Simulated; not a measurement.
Reaction (substitution at a C–C bond): `CC1=CB1` + `[SiH3][NH][GeH3]` → `C[N]([SiH3])[GeH3]` + `B1C=C1`

Computed with an electronic-structure code on PBE0-D4/def2-TZVP structures; ΔE is electronic, products minus reactants. CCSD(T)/CBS is the MP2 limit (def2-TZVPP, def2-QZVPP) plus CCSD(T) − MP2 in def2-TZVPP, frozen cores. This one scheme is used for every species. For Ge outer-core shells are correlated without core-valence functions, which leaves a few kJ/mol of doubt a bond. Scalar relativity is left out up to krypton.

`CC1=CB1`:

Z-matrix (Å, degrees):
```
C
C 1 1.474
H 1 1.092 2 112.9
H 1 1.093 2 109.9 3 121.9
H 1 1.093 2 109.7 3 -121.6
C 2 1.349 1 141.0 3 1.5
B 2 1.472 1 156.7 3 -178.7
H 6 1.082 2 138.8 1 -0.1
H 7 1.183 2 153.0 1 0.2
```

`[SiH3][NH][GeH3]`:

```xyz
10

Si    1.502   -0.380   -0.328
N     0.116   -0.113    0.652
Ge   -1.564    0.392    0.101
H     1.020   -0.744   -1.686
H     2.327   -1.485    0.233
H     2.396    0.807   -0.461
H     0.267   -0.032    1.647
H    -1.719   -0.100   -1.344
H    -1.746    1.923    0.156
H    -2.598   -0.267    1.030
```

`C[N]([SiH3])[GeH3]`:

Cartesian coordinates in Å:
```
C -0.619 -0.318 -1.355
N -0.025 -0.142 -0.037
Si -1.051 -0.242 1.338
Ge 1.684 0.540 -0.010
H 0.092 -0.780 -2.049
H -1.486 -0.983 -1.301
H -0.955 0.627 -1.803
H -0.200 -0.211 2.555
H -1.834 -1.509 1.280
H -2.044 0.871 1.429
H 2.550 -0.351 -0.921
H 2.180 0.519 1.440
H 1.707 1.980 -0.566
```

`B1C=C1`:

Z-matrix (Å, degrees):
```
B
C 1 1.467
C 1 1.467 2 54.6
H 1 1.182 2 152.7 3 -180.0
H 2 1.081 1 158.4 3 180.0
H 3 1.081 1 158.3 2 180.0
```

```json
{"species": "`CC1=CB1`", "CCSD(T)/CBS(def2) energy (Eh)": "-141.90193"}
{"species": "`[SiH3][NH][GeH3]`", "CCSD(T)/CBS(def2) energy (Eh)": "-2424.11992"}
{"species": "`C[N]([SiH3])[GeH3]`", "CCSD(T)/CBS(def2) energy (Eh)": "-2463.36560"}
{"species": "`B1C=C1`", "CCSD(T)/CBS(def2) energy (Eh)": "-102.63332"}
```

Task: Work out ΔE.

Result: ΔE = (-2463.36560) + (-102.63332) − (-141.90193) − (-2424.11992) = 0.02293 Eh = +14.4 kcal/mol.

Task: What do rigid-rotor, harmonic-oscillator terms from PBE0-D4/def2-TZVP frequencies (298.15 K, 1 bar) make of the CCSD(T)/CBS value? (Estimate.)

Result: Computed: ΔZPE = 0.0 kcal/mol, ΔH = +14.3 kcal/mol, ΔS = -23 J/(mol·K), ΔG = +15.9 kcal/mol.

Largest T1 diagnostic among the species: 0.011.

Leaving LDA and LC-ωPBE aside and taking each functional with its dispersion term where it has one, the values, not all of them listed here, spread over 1.7 kcal/mol, from BLYP-D4 to r2SCAN0-D4. In def2-TZVPP, CCSD(T) changes the Hartree–Fock value by −2.0 kcal/mol (the triples alone add −0.3 kcal/mol) and MP2 changes it by −1.5 kcal/mol. At CCSD(T), def2-SVP lies −1.3 kcal/mol from the extrapolated value and def2-TZVPP −0.3 kcal/mol.

Wall times of runs on species here (6 to 13 atoms): BLYP-D4/def2-TZVPP single point (4 runs), 0.7 to 10 s each on 2 to 4 threads; PBE0-D4/def2-TZVPP single point (4 runs), 0.85 to 20 s each on 2 to 4 threads; r2SCAN0-D4/def2-TZVPP single point (4 runs), 1.5 to 23 s each on 2 to 4 threads; PBE0-D4/def2-TZVP relaxation (4 runs), 4.5 s to 3 min each on 2 to 4 threads; CCSD(T)/def2-TZVPP single point (4 runs), 2.7 s to 8.2 min each on 2 to 4 threads; CCSD(T)/def2-QZVPP single point, 4.5 min on 2 threads. They ran on various AMD EPYC and Arm Neoverse processors (where recorded). Some hosts were shared, and the program was a development build.
